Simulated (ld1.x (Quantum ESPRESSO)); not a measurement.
## Re: ultrasoft pseudisation with PBEsol, scalar-relativistic reference atom.

ld1.x (Quantum ESPRESSO) 7.5 input, shortened:

```
&input
   title='Re', zed=75., rel=1, dft='PBESOL', iswitch=3,
   config='[Xe] 4f14 5d5 6s1.5 6p0'
 /
 &inputp
   pseudotype=3, tm=.true., lloc=-1, rcloc=0.60,
   nlcc=.true., new_core_ps=.true., rcore=0.35,
   which_augfun='PSQ', rmatch_augfun_nc=.true.
 /
6
5S  1  0   2.00   0.00  0.45  0.60  0.0
6S  2  0   1.50   0.00  0.45  0.60  0.0
5P  2  1   6.00   0.00  1.60  1.75  0.0
6P  3  1   0.00   0.00  1.60  1.75  0.0
5D  3  2   5.00   0.00  1.15  1.45  0.0
5D  3  2   0.00   1.05  1.15  1.45  0.0
 &test
   configts(1)='5s2 5p6 5d5 6s1.5 6p0'
 /
```

All-electron outer shells of the reference configuration (PBEsol, scalar-relativistic, ld1.x):

```csv
shell,level (eV),outermost node (bohr),outermost maximum (bohr)
5s,-89.04,0.52,0.93
5p,-50.80,0.56,1.06
4f,-46.09,–,0.41
6s,-9.27,1.24,2.51
5d,-9.07,0.62,1.41
6p,-3.99,1.48,3.39
```

Q: Is a potential produced?

A: No. ld1.x (Quantum ESPRESSO) 7.5 stopped with "compute_chi: chi too large beyond r_c": the function χ = (ε − T − V_loc)φ does not vanish beyond the cutoff radius.

Run time: the calculation behind this lasted 0.19 s of wall time on one thread (processor not recorded).
